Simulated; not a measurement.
Results of a calculation; reference values are marked as such.
Species: Cm4+. Configuration: [Rn] 5f5.5 7s0.5 (fractional occupations, a model configuration).

Code: a radial shooting solver on a logarithmic mesh with Libxc functionals. Model: scalar-relativistic Kohn-Sham, BLYP, spin-polarised, spherical densities, finite nucleus; open shells are filled with parallel spins first (spin-orbit coupling, left out, can overturn this in heavy ions); Fermi nuclear charge, rms radius 5.8153 fm.

Energy parts (eV):
part                       energy
total                  -848931.29
kinetic                1015884.07
electron-nucleus      -2160524.78
Hartree                 309575.60
exchange-correlation    -13866.18

Orbitals (lengths in bohr, moments of r in powers of bohr; r(90%) holds 90 % of the orbital's charge):
| orbital | occ. | eigenvalue (eV) | <1/r> | <r^2> | r(90%) |
|---|---|---|---|---|---|
| 1s up | 1 | -128757.3 | 132.6 | 0.0002317 | 0.0238 |
| 1s down | 1 | -128757.3 | 132.6 | 0.0002317 | 0.0238 |
| 2s up | 1 | -24516.98 | 31.29 | 0.003441 | 0.0841 |
| 2s down | 1 | -24516.95 | 31.29 | 0.003441 | 0.0841 |
| 2p up | 3 | -20073.36 | 25.51 | 0.003148 | 0.0830 |
| 2p down | 3 | -20073.34 | 25.51 | 0.003148 | 0.0830 |
| 3s up | 1 | -6312.212 | 11.49 | 0.02205 | 0.204 |
| 3s down | 1 | -6311.477 | 11.49 | 0.02205 | 0.204 |
| 3p up | 3 | -5090.716 | 9.879 | 0.02404 | 0.215 |
| 3p down | 3 | -5089.944 | 9.880 | 0.02404 | 0.215 |
| 3d up | 5 | -4096.351 | 9.118 | 0.02010 | 0.203 |
| 3d down | 5 | -4095.744 | 9.119 | 0.02009 | 0.203 |
| 4s up | 1 | -1684.221 | 5.030 | 0.1008 | 0.427 |
| 4s down | 1 | -1683.741 | 5.029 | 0.1008 | 0.427 |
| 4p up | 3 | -1285.662 | 4.377 | 0.1190 | 0.467 |
| 4p down | 3 | -1285.259 | 4.376 | 0.1189 | 0.467 |
| 4d up | 5 | -907.6125 | 3.952 | 0.1291 | 0.495 |
| 4d down | 5 | -907.1652 | 3.952 | 0.1290 | 0.495 |
| 4f up | 7 | -515.8738 | 3.614 | 0.1250 | 0.505 |
| 4f down | 7 | -515.1646 | 3.614 | 0.1249 | 0.504 |
| 5s up | 1 | -419.4658 | 2.302 | 0.4204 | 0.864 |
| 5s down | 1 | -417.1346 | 2.309 | 0.4185 | 0.862 |
| 5p up | 3 | -293.5328 | 1.975 | 0.5369 | 0.982 |
| 5p down | 3 | -290.5381 | 1.982 | 0.5342 | 0.980 |
| 5d up | 5 | -166.8740 | 1.657 | 0.7277 | 1.16 |
| 5d down | 5 | -163.3434 | 1.663 | 0.7250 | 1.16 |
| 5f up | 5.5 | -50.6285 | 1.163 | 1.490 | 1.74 |
| 5f down | 0 | -47.1342 | 1.151 | 1.547 | 1.78 |
| 6s up | 1 | -98.7169 | 1.014 | 1.910 | 1.85 |
| 6s down | 1 | -95.6087 | 1.003 | 1.941 | 1.87 |
| 6p up | 3 | -66.3693 | 0.8206 | 2.792 | 2.25 |
| 6p down | 3 | -64.0576 | 0.8074 | 2.864 | 2.28 |
| 6d up | 0 | -36.3610 | 0.5875 | 5.237 | 3.13 |
| 6d down | 0 | -35.0584 | 0.5732 | 5.458 | 3.20 |
| 6f up | 0 | -16.9678 | 0.3320 | 15.94 | 5.45 |
| 7s up | 0.5 | -34.0599 | 0.4526 | 8.795 | 3.94 |
| 7s down | 0 | -33.2352 | 0.4457 | 9.054 | 3.99 |
| 7p up | 0 | -25.7969 | 0.3750 | 12.79 | 4.75 |

The highest occupied level is 7s up at -34.060 eV. The configuration is held as typed, so some empty levels lie below it. The electron density at the nucleus is 9.655e+06 e/bohr^3 (large components only). Spin moment in Bohr magnetons: 6. Summed over all electrons, <r^2> = 49.10 bohr^2, which gives a Langevin (diamagnetic) susceptibility term of -38.9 x 10^-6 cm^3/mol.

Run time: the run behind this needed 0.36 s of wall time on one thread (processor not recorded).
